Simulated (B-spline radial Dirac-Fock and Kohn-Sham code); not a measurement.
## Core and valence levels of Rn⁶⁺

System: Rn⁶⁺, configuration [Xe] 4f14 5d10 6s2; nuclear rms radius 5.6915 fm (A = 222).

Level of theory: Dirac-Fock ΔSCF + Breit + QED; a B-spline atomic structure program. Correlation energy is missing from these numbers. Energies are counted from the vacuum level.

All terms are in eV, carry their sign (relaxation lowers the binding energy) and add up to the binding energy; ⟨r⟩ is the mean radius of the orbital in the initial state.

```
  subshell  −ε (Koopmans)  relaxation    Breit  self-energy  vacuum polarisation  binding energy  ⟨r⟩ (bohr)
    K (1s)        99151.7      -96.06  -379.91      -261.10                59.32         98474.0       0.015
   L1 (2s)        18270.5      -56.55   -45.45       -40.82                 8.84         18136.5       0.062
L2 (2p1/2)        17550.3      -61.90   -75.22        -2.31                 0.78         17411.6       0.051
L3 (2p3/2)        14795.7      -57.01   -42.18        -3.56                -0.28         14692.7       0.060
   M1 (3s)         4610.9      -30.64    -8.67        -9.54                 2.04          4564.1       0.162
M2 (3p1/2)         4286.1      -32.06   -14.78        -0.76                 0.19          4238.7       0.153
M3 (3p3/2)         3655.8      -29.37    -7.66        -0.91                -0.09          3617.7       0.170
M4 (3d3/2)         3134.4      -32.78    -6.47         0.65                -0.10          3095.7       0.148
M5 (3d5/2)         3003.5      -31.87    -4.19         0.31                -0.09          2967.7       0.153
   N1 (4s)         1195.2      -12.21    -1.86        -2.45                 0.53          1179.2       0.356
N2 (4p1/2)         1051.0      -12.28    -3.28        -0.14                 0.04          1035.3       0.356
N3 (4p3/2)          890.5      -10.83    -1.44        -0.18                -0.03           878.0       0.390
N4 (4d3/2)          657.3      -10.90    -0.96         0.19                -0.03           645.6       0.391
N5 (4d5/2)          627.1      -10.46    -0.44         0.12                -0.03           616.3       0.402
N6 (4f5/2)          321.1      -10.84     0.11         0.16                -0.02           310.5       0.403
N7 (4f7/2)          313.9      -10.60     0.34         0.13                -0.02           303.7       0.409
   O1 (5s)          298.9       -2.91    -0.35        -0.53                 0.11           295.2       0.775
O2 (5p1/2)          244.2       -2.69    -0.60         0.00                 0.00           240.9       0.818
O3 (5p3/2)          210.6       -2.17    -0.21        -0.01                -0.01           208.2       0.895
O4 (5d3/2)          128.8       -1.66    -0.07         0.05                -0.01           127.1       1.033
O5 (5d5/2)          124.1       -1.51     0.01         0.04                -0.01           122.6       1.065
   P1 (6s)          88.68       -0.30    -0.07        -0.11                 0.02           88.23       1.706
```

For the deepest level, K (1s), the Breit terms make up -0.386 % of the binding energy, QED -0.205 % and orbital relaxation -0.098 %.

Going to the tabulated ground configuration of the next ion removes an electron from P1 (6s), computed at 88.23 eV. NIST lists 88 ± 2 eV as the ionisation energy of this species (theoretical), -0.23 eV from the computed value, within the stated uncertainty.
